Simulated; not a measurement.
Harmonic frequencies (cm⁻¹) at PBE0-D4/def2-TZVP from the program: 91, 194, 256, 367, 420, 474, 558, 618, 660, 709, 815, 864, 908, 991, 1023, 1041, 1102, 1192, 1275, 1427, 1496, 1913, 2570, 2653, 3079, 3127, 3190.

Problem. Which molecule is it?
A. `C/C(O)=C/Br`
B. `BC1=[CH][AlH][CH2]1`
C. `B[S][Zn][CH2]N`
D. `B[CH2][Zn][AlH][SiH3]`

Solution. B.

Wall times of runs on species here: PBE0-D4/def2-TZVP vibrational analysis (4 runs), 73 s to 3.9 min each. They ran on 2 to 4 threads of various AMD EPYC and Arm Neoverse processors, plus one NVIDIA H100 GPU for 2 of the runs. Shared hosts and GPUs; development build.
